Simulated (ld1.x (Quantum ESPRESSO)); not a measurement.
# How hard is this nickel (Ni) ultrasoft potential?

- Element: Ni
- Generator: ld1.x (Quantum ESPRESSO) 7.5
- Type: ultrasoft
- Functional: LDA (PZ)
- Relativity: scalar-relativistic
- Frozen core: [Ne]
- Valence charge: 18
- Reference configuration: 3s2 3p6 3d7 4s0 4p0 (charge +3)
- Partial waves: 3s (bound): rcut 1.25, rcutus 1.35 bohr; 4s (bound, empty): rcut 1.25, rcutus 1.35 bohr; 3p (bound): rcut 1.05, rcutus 1.20 bohr; 4p (bound, empty): rcut 1.05, rcutus 1.20 bohr; 3d (bound): rcut 1.20, rcutus 1.35 bohr; 3d channel at 0.25 Ry: rcut 1.20, rcutus 1.35 bohr; 4f channel at 0.25 Ry: rcut 1.10, rcutus 1.30 bohr
- Local potential: all-electron potential smoothed inside 1.20 bohr (lloc = -2)
- Core correction: none
- Augmentation charge: PSQ, radius 0.95 bohr

The pseudo-atom Hamiltonian at the reference potential is diagonalised in spherical Bessel functions j_l(qr) that vanish at 20 bohr, with q² up to the cutoff. All-electron valence levels (Ry): 3s -11.0301, 4s -2.4662, 3p -8.1312, 4p -1.8665, 3d -3.4827.

How do the lowest levels (Ry) of each channel move with the cutoff, and are there ghosts?

```
cutoff (Ry)      s #1     s #2     s #3     p #1     p #2     d #1     f #1  Σ f·Δε (mRy)
          8  -10.1440  -2.0650  -0.8899  -5.1171  -1.3432  -1.6777  -0.6102       32492.3
         15  -10.8461  -2.2546  -0.9490  -7.1136  -1.6051  -2.4838  -0.6130       13466.8
         25  -11.0138  -2.3536  -0.9795  -7.8996  -1.7235  -3.2002  -0.6137        3400.3
         40  -11.0293  -2.4413  -1.0075  -8.1046  -1.7802  -3.4541  -0.6139         362.1
         60  -11.0300  -2.4655  -1.0155  -8.1301  -1.8294  -3.4815  -0.6140          15.9
         90  -11.0301  -2.4661  -1.0157  -8.1309  -1.8654  -3.4824  -0.6140           4.5
        120  -11.0301  -2.4662  -1.0158  -8.1312  -1.8660  -3.4826  -0.6140           1.4
        180  -11.0301  -2.4662  -1.0158  -8.1312  -1.8664  -3.4827  -0.6140           0.3
        400  -11.0301  -2.4663  -1.0158  -8.1313  -1.8665  -3.4827  -0.6140           0.0
```

Result: no extra level below or beside the all-electron valence levels (s, p, d, f tested); 10 mRy is reached at 80 Ry and 1 mRy at 140 Ry.

Test run stopped at test 4 of 9 (negative rho).

The run behind this took 1.4 s of wall time on one thread (processor not recorded).
